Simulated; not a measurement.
Q: The mean radii <r> (bohr) of the occupied orbitals of an atom or ion are listed with their occupations. Calculated with a radial shooting solver on a logarithmic mesh with Libxc functionals: Dirac Kohn-Sham, revPBE, spin-unpolarised, spherical densities, point nucleus.

orbital  occ.      <r>
1s1/2       2  0.01553
2s1/2       2  0.06464
2p1/2       2  0.05291
2p3/2       4  0.06208
3s1/2       2   0.1681
3p1/2       2   0.1587
3p3/2       4   0.1754
3d3/2       4   0.1521
3d5/2       6   0.1571
4s1/2       2   0.3698
4p1/2       2   0.3704
4p3/2       4   0.4052
4d3/2       4   0.4079
4d5/2       6   0.4189
4f5/2       6   0.4261
5s1/2       2   0.8102
4f7/2       8   0.4321
5p1/2       2   0.8597
5p3/2       4   0.9472
5d3/2       4    1.152
5d5/2       6    1.192
6s1/2       2    2.026
6p1/2       2    2.425
6p3/2       1    2.742

Name the element and its charge. Open shells, if any, fill j = l - 1/2 first.

A: Z = 84, polonium, charge +1: Po+ in [Hg] 6p3. The 1s radius gives Z: for a bare nucleus <r> = (2 gamma + 1)/(2Z) with gamma = sqrt(1 - (Z/c)^2), 0.01536 bohr for Z = 84, and screening makes it slightly larger (0.01553 here). The occupations add up to 83, and the charge is Z minus that.

The run behind this took 0.25 s of wall time on one thread (processor not recorded).
